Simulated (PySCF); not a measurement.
**Löwdin shares of the frontier orbitals**

Species: fac-Mo(NH3)3(CO)3, C3H9MoN3O3 (singlet state).
Structure used (PBE0-D3(BJ)/def2-SVP), in Å, numbered top down from 1:
```xyz
19
C3H9MoN3O3 angstrom
Mo    -0.2764   -0.3000   -0.2996
N     -0.3156   -0.2276    2.0487
H     -1.0483   -0.9094    2.2435
H     -0.6040    0.6415    2.4985
H      0.5168   -0.5538    2.5400
C     -0.2249   -0.3423   -2.2302
O     -0.2004   -0.3737   -3.3972
N      2.0643   -0.1722   -0.1241
H      2.3381   -0.8969   -0.7871
H      2.4921   -0.4208    0.7681
H      2.5126    0.6885   -0.4386
C     -2.2014   -0.3907   -0.4283
O     -3.3643   -0.4530   -0.5120
N     -0.2652    2.0489   -0.2364
H     -0.5841    2.5099    0.6160
H     -0.9628    2.2531   -0.9515
H      0.5904    2.5223   -0.5275
C     -0.2651   -2.2315   -0.3346
O     -0.2645   -3.3987   -0.3633
```

Computed with TDDFT PBE0/def2-SVPD, vertical, gas phase, core orbitals frozen in the response, def2 core potentials past Kr in PySCF 2.14.0, density-fitted response routines. Spin–orbit coupling is left out.

Frontier orbitals with the atoms that hold most of them (Löwdin shares over 4%, at most four atoms; ? is withheld):

```tsv
orbital	ε (eV)	atoms
HOMO-3	-9.50	N8 26%, C12 14%, N14 11%, Mo1 10%
HOMO-2	-4.89	Mo1 51%, C6 7%, C18 7%, C12 7%
HOMO-1	-4.78	Mo1 53%, C6 9%, O7 9%, C18 8%
HOMO	-4.78	Mo1 53%, C12 11%, O13 10%, C18 6%
LUMO	-1.01	?
LUMO+1	-0.33	Mo1 32%, H15 8%, H10 8%, N14 5%
LUMO+2	-0.33	Mo1 32%, H4 8%, H5 7%, H11 6%
```

**Question.** Give the leading atoms of the LUMO.

**Answer.** Mo1 (bonded to 3 C and 3 N) 32%; H4 (bonded to N) 7%; H10 (bonded to N) 7%; H15 (bonded to N) 7%. By element: molybdenum 32%, hydrogen 21% or more.

Within 0.005 eV of a neighbour in this list lie HOMO-1/HOMO and LUMO+1/LUMO+2.

**Question.** How does S1 compare with the orbital gap of 3.77 eV?

**Answer.** S1 is at 2.83 eV (f = 0.0005), 0.94 eV below the gap, made of HOMO-1/HOMO→LUMO (99%). S1/S2 lie within about 0.01 eV of each other. Without the coupling terms of the response equations the lowest excitation would equal the gap.

For S1 the Löwdin share of molybdenum is 53% in HOMO and 32% in LUMO.

Next come S2 at 2.83 eV (f 0.0005), HOMO-1/HOMO→LUMO (99%); S3 at 2.97 eV (f 0.0076), HOMO-2→LUMO (97%); S4 at 3.20 eV (f 0.0000), HOMO-1/HOMO→LUMO+1/LUMO+2 (≥79%); S5 at 3.29 eV (f 0.0001), HOMO-1/HOMO→LUMO+1/LUMO+2 (≥81%).

Orbitals of the list HOMO-3 to LUMO+2 that lie within 0.01 eV of each other are written together with a slash and their weights summed (≥ marks a lower bound); for degenerate orbitals outside that list single weights are arbitrary.

Löwdin shares depend on the basis, the more so with diffuse functions.

On Arm Neoverse V1, one thread, shared host, this took 2.3 min (grids of density and orbitals included) and 1.5 GiB of memory at its peak.
